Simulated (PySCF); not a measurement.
C$_{2}$H$_{9}$BS, charge +1, doublet, geometry from GFN2-xTB (a state made from the parent by changing its charge; the spin is typed, not shown lowest).

Here is a job for PySCF.
```python
from pyscf import gto, scf

mol = gto.M(
    atom='''
B     1.535697    0.503396    0.901710
H     2.269478   -0.312641    0.463460
H     1.510946    1.656755    0.645090
H     1.780757    0.491306    2.066936
C    -0.035454   -1.433897   -0.839591
S    -0.192965   -0.115553    0.391724
C    -1.043954    1.160184   -0.571210
H     0.501587   -1.071700   -1.712349
H    -1.028894   -1.767646   -1.127526
H     0.504885   -2.260476   -0.386603
H    -0.468213    1.409132   -1.458801
H    -1.160342    2.039684    0.055930
H    -2.024808    0.789729   -0.857462
''',
    basis='sto-3g',
    charge=1,
    spin=1,
    verbose=4,
)

mf = scf.UHF(mol)
mf = mf.density_fit(auxbasis='def2-universal-jkfit')
mf.kernel()
```

Question: What does this run give for the HOMO energy, nuclear repulsion energy, number of basis functions, total energy, <S^2>?

Answer: 
```yaml
HOMO energy: -15.66 eV
nuclear_repulsion_energy: 173.6162 Eh
number_of_basis_functions: 33
total_energy: -497.3120 Eh
"<S^2>": 0.765
```

These values belong to the state on which the SCF converged, which isn't shown to be the lowest.
